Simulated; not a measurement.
Consider the ligand exchange at a Ge–O bond: `C[O][GeH]([F])[Cl]` + NH₃ → `[NH2][GeH]([F])[Cl]` + CH₃OH.

Isolated molecules relaxed with PBE0-D4/def2-TZVP; ΔE leaves out vibrations. CCSD(T)/CBS is the MP2 limit (def2-TZVPP, def2-QZVPP) plus CCSD(T) − MP2 in def2-TZVPP, frozen cores. This one scheme is used for every species. Functionals use def2-TZVPP. For Ge outer-core shells are correlated without core-valence functions, which leaves a few kJ/mol of doubt a bond. Scalar relativity is left out up to krypton. One conformer a species, not always the lowest.

Task: Is it downhill or uphill in electronic energy at CCSD(T)/CBS, and by how much? (Estimate.)

Result: The calculation gave: Uphill: ΔE = +17.5 kJ/mol.

Task: What do these levels give: r2SCAN0-D4, HF/def2-SVP, CCSD(T)/def2-SVP, HF/def2-QZVPP, SCS-MP2/def2-QZVPP, CCSD/CBS(def2)? (Best estimate.)

Result: The calculation gave: r2SCAN0-D4 17.3, HF/def2-SVP 12.2, CCSD(T)/def2-SVP 19.3, HF/def2-QZVPP 17.6, SCS-MP2/def2-QZVPP 19.1, CCSD/CBS(def2) 16.2 kJ/mol.

Largest T1 diagnostic among the species: 0.012.

The D4 term adds +3.2 kJ/mol with B3LYP and +1.9 kJ/mol with PBE0; it sums over pairs of atoms, weighted by their polarisabilities, and B3LYP, whose exchange is more repulsive, gets the larger term. Leaving LDA and LC-ωPBE aside and taking each functional with its dispersion term where it has one, the values, not all of them listed here, spread over 8.5 kJ/mol, from PBE0-D4 to B97M-V.

B3LYP here is the variant with VWN-RPA as its local correlation; programs differ in this.

Wall-clock times of runs on species here (4 to 9 atoms): LC-wPBE/def2-TZVPP single point (2 runs), 0.75 to 3.3 s each; r2SCAN0-D4/def2-TZVPP single point (4 runs), 0.86 to 8 s each; MP2/def2-QZVPP single point (2 runs), 24 to 40 s each; PBE0-D4/def2-TZVP vibrational analysis (4 runs), 7.5 s to 4.4 min each. They ran on 2 to 4 threads of AMD EPYC 7R13 or Arm Neoverse V1 (where recorded). Some hosts were shared with other jobs. The program was a development build.
